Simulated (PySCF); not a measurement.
Isomers of C7H12N2, from PySCF, PBE0-D3(BJ)/def2-SVP geometry optimisation, gas phase. One conformer each, no zero-point energy, no frequencies.

Task: Which isomer lies lower at this level?
A. `[CH2:1]=[CH:2][N:3]1[CH2:4][CH2:5][CH2:6][N:7]1[CH:8]=[CH2:9]` with C1–C2–N3–C4 -23°, C6–N7–C8–C9 138°, C2–N3–C4–C5 -145°, N3–C4–C5–C6 23°, C4–C5–C6–N7 -37°, C5–C6–N7–C8 -91°: A = 2177, B = 1554, C = 1113 MHz, dipole 2.46 D
B. `[CH2:1]=[CH:2][C@H:3]1[CH:4]=[N:5][N:6]([CH2:7][CH3:8])[CH2:9]1` with C1–C2–C3–C4 120°, N5–N6–C7–C8 -68°, C2–C3–C4–N5 101°, C4–N5–N6–C7 157°, N5–N6–C9–C3 -26°, C2–C3–C9–N6 -92°: A = 4595, B = 902.1, C = 849.3 MHz, dipole 1.78 D

Result: B. That is `CCN1C[C@H](C=N1)C=C`, 10.3 kcal/mol below the other.

| SMILES | mapped SMILES | E (Eh) | relative (kcal/mol) | relative (kJ/mol) | dipole (D) |
| --- | --- | --- | --- | --- | --- |
| C=C[C@H]1C=NN(CC)C1 | [CH2:1]=[CH:2][C@H:3]1[CH:4]=[N:5][N:6]([CH2:7][CH3:8])[CH2:9]1 | -382.69150 | 0.0 | 0.0 | 1.78 |
| C=CN1CCCN1C=C | [CH2:1]=[CH:2][N:3]1[CH2:4][CH2:5][CH2:6][N:7]1[CH:8]=[CH2:9] | -382.67507 | 10.3 | 43.1 | 2.46 |

As drawn, the lower has a C=N bond, which the higher lacks.

Cost: of two timed runs behind this (PBE0-D3(BJ)/def2-SVP geometry optimisation; inputs of 21 atoms), the shorter needed 1.8 min of wall time and the longer 3 min, on one thread of Arm Neoverse V2 or Intel Xeon 6975P-C. The hosts were shared with other jobs.
